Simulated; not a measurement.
Born–Oppenheimer molecular dynamics of CH$_{5}$AlBF$_{2}$NSi (12 atoms, charge 0, multiplicity 1). It goes on from the last frame of an earlier run, with new velocities.

Method: UKS PBE-D4/STO-3G.

```yaml
ensemble: NVT, Langevin thermostat
time_step: 0.5 fs
steps_asked: 151
set_temperature: 2000 K
friction: 0.02 /fs
temperature_schedule: 37 steps to 2000 K, then 113 steps to 500 K
seed: 819292
```

Frames 2.5 fs apart, positions in Å.

Velocities at 35.0 fs (Å/ps):

```
C -0.86 -0.07 5.86
Si -4.04 -5.54 -0.81
F 6.31 14.53 1.49
F -9.25 5.55 -0.96
Al -6.27 -2.07 6.68
B 0.52 6.92 12.46
N -15.70 -0.56 -20.26
H 16.65 -20.79 2.45
H 27.66 -27.65 -23.37
H -19.73 -17.00 -13.24
H -7.98 -12.64 -15.52
H 11.17 -1.72 9.12
```

```xyz
12
Properties=species:S:1:pos:R:3 time_fs=35.0 energy_less_start_eV=1.925 T=900
C -2.628 1.248 -0.481
Si -1.099 0.112 0.686
F -0.962 1.187 2.038
F -1.908 -1.124 1.366
Al 1.182 0.259 0.523
B 2.966 -0.393 -0.084
N 1.837 -1.202 -0.524
H -2.969 0.786 -1.524
H -3.415 1.206 0.354
H -2.123 2.128 -0.886
H 4.047 -0.795 -0.111
H 1.794 -2.108 -1.044
12
Properties=species:S:1:pos:R:3 time_fs=37.5 energy_less_start_eV=1.982 T=1098
C -2.621 1.233 -0.470
Si -1.112 0.101 0.687
F -0.952 1.224 2.036
F -1.931 -1.115 1.364
Al 1.169 0.249 0.542
B 2.955 -0.384 -0.060
N 1.795 -1.195 -0.567
H -2.897 0.710 -1.423
H -3.343 1.164 0.286
H -2.210 2.133 -0.899
H 4.041 -0.835 -0.151
H 1.846 -2.157 -1.031
12
Properties=species:S:1:pos:R:3 time_fs=40.0 energy_less_start_eV=1.847 T=1112
C -2.586 1.194 -0.461
Si -1.122 0.102 0.690
F -0.946 1.259 2.033
F -1.951 -1.109 1.359
Al 1.166 0.231 0.554
B 2.925 -0.385 -0.052
N 1.763 -1.178 -0.589
H -2.812 0.611 -1.240
H -3.376 1.173 0.301
H -2.339 2.240 -0.835
H 4.030 -0.825 -0.187
H 1.900 -2.183 -1.025
12
Properties=species:S:1:pos:R:3 time_fs=42.5 energy_less_start_eV=1.481 T=1187
C -2.536 1.169 -0.435
Si -1.125 0.112 0.689
F -0.940 1.286 2.023
F -1.971 -1.097 1.357
Al 1.172 0.211 0.562
B 2.889 -0.399 -0.069
N 1.745 -1.149 -0.598
H -2.763 0.415 -1.266
H -3.425 1.203 0.308
H -2.457 2.298 -0.739
H 4.044 -0.760 -0.210
H 1.916 -2.140 -1.005
12
Properties=species:S:1:pos:R:3 time_fs=45.0 energy_less_start_eV=1.434 T=1247
C -2.488 1.151 -0.399
Si -1.124 0.136 0.690
F -0.931 1.312 2.007
F -1.982 -1.093 1.349
Al 1.178 0.184 0.563
B 2.853 -0.421 -0.088
N 1.728 -1.112 -0.604
H -2.700 0.355 -1.319
H -3.419 1.219 0.263
H -2.503 2.238 -0.625
H 4.032 -0.612 -0.235
H 1.895 -2.065 -0.998
12
Properties=species:S:1:pos:R:3 time_fs=47.5 energy_less_start_eV=1.093 T=1377
C -2.449 1.121 -0.378
Si -1.123 0.163 0.695
F -0.916 1.336 1.988
F -1.991 -1.096 1.335
Al 1.181 0.151 0.565
B 2.824 -0.451 -0.105
N 1.715 -1.073 -0.599
H -2.648 0.476 -1.274
H -3.372 1.168 0.187
H -2.509 2.153 -0.590
H 3.985 -0.468 -0.256
H 1.832 -2.009 -1.051
12
Properties=species:S:1:pos:R:3 time_fs=50.0 energy_less_start_eV=1.070 T=1559
C -2.411 1.081 -0.358
Si -1.126 0.196 0.709
F -0.896 1.358 1.966
F -1.996 -1.098 1.323
Al 1.181 0.116 0.572
B 2.817 -0.474 -0.124
N 1.694 -1.040 -0.605
H -2.611 0.638 -1.261
H -3.392 1.029 0.145
H -2.410 2.170 -0.640
H 3.930 -0.372 -0.292
H 1.739 -2.010 -1.137
12
Properties=species:S:1:pos:R:3 time_fs=52.5 energy_less_start_eV=1.187 T=1365
C -2.375 1.052 -0.338
Si -1.130 0.233 0.727
F -0.876 1.368 1.951
F -2.001 -1.096 1.319
Al 1.170 0.086 0.585
B 2.811 -0.490 -0.141
N 1.666 -1.028 -0.617
H -2.558 0.701 -1.430
H -3.426 0.877 0.146
H -2.209 2.180 -0.656
H 3.943 -0.332 -0.302
H 1.593 -1.967 -1.211
12
Properties=species:S:1:pos:R:3 time_fs=55.0 energy_less_start_eV=1.304 T=1256
C -2.355 1.044 -0.346
Si -1.128 0.264 0.745
F -0.861 1.367 1.943
F -2.001 -1.095 1.318
Al 1.156 0.061 0.601
B 2.817 -0.496 -0.150
N 1.635 -1.038 -0.640
H -2.487 0.708 -1.538
H -3.358 0.793 0.090
H -2.023 2.109 -0.584
H 3.988 -0.314 -0.361
H 1.454 -1.830 -1.275
12
Properties=species:S:1:pos:R:3 time_fs=57.5 energy_less_start_eV=1.166 T=1433
C -2.336 1.038 -0.384
Si -1.121 0.287 0.765
F -0.852 1.366 1.939
F -2.000 -1.088 1.315
Al 1.137 0.045 0.621
B 2.837 -0.495 -0.150
N 1.603 -1.052 -0.659
H -2.367 0.697 -1.477
H -3.288 0.772 0.023
H -1.892 2.036 -0.423
H 3.976 -0.325 -0.443
H 1.264 -1.730 -1.411
12
Properties=species:S:1:pos:R:3 time_fs=60.0 energy_less_start_eV=1.682 T=1048
C -2.304 1.033 -0.442
Si -1.114 0.300 0.782
F -0.844 1.370 1.943
F -2.004 -1.075 1.315
Al 1.122 0.032 0.642
B 2.848 -0.483 -0.156
N 1.581 -1.071 -0.675
H -2.219 0.684 -1.368
H -3.292 0.813 -0.008
H -1.863 2.026 -0.228
H 3.945 -0.358 -0.539
H 1.142 -1.634 -1.535
12
Properties=species:S:1:pos:R:3 time_fs=62.5 energy_less_start_eV=1.594 T=1297
C -2.265 1.041 -0.471
Si -1.110 0.303 0.796
F -0.839 1.379 1.957
F -2.006 -1.048 1.316
Al 1.103 0.019 0.665
B 2.837 -0.475 -0.174
N 1.561 -1.087 -0.687
H -2.046 0.621 -1.482
H -3.279 0.866 -0.059
H -1.899 2.046 -0.139
H 3.919 -0.428 -0.622
H 1.103 -1.487 -1.612
```

Of the whole run (76 fs, mean temperature of the second half 1264 K): The schedule's set-point averaged 985 K over the second half and the system 1264 K, so it lags behind the ramp. A run of 0.075 ps of so small a system gives no equilibrium averages. Limits of this set-up: minimal basis.

Time of the run: 15 min on 1 thread of Intel(R) Xeon(R) Platinum 8259CL CPU @ 2.50GHz (Skylake/Cascade Lake), with other jobs on the host, peak memory 0.15 GiB.
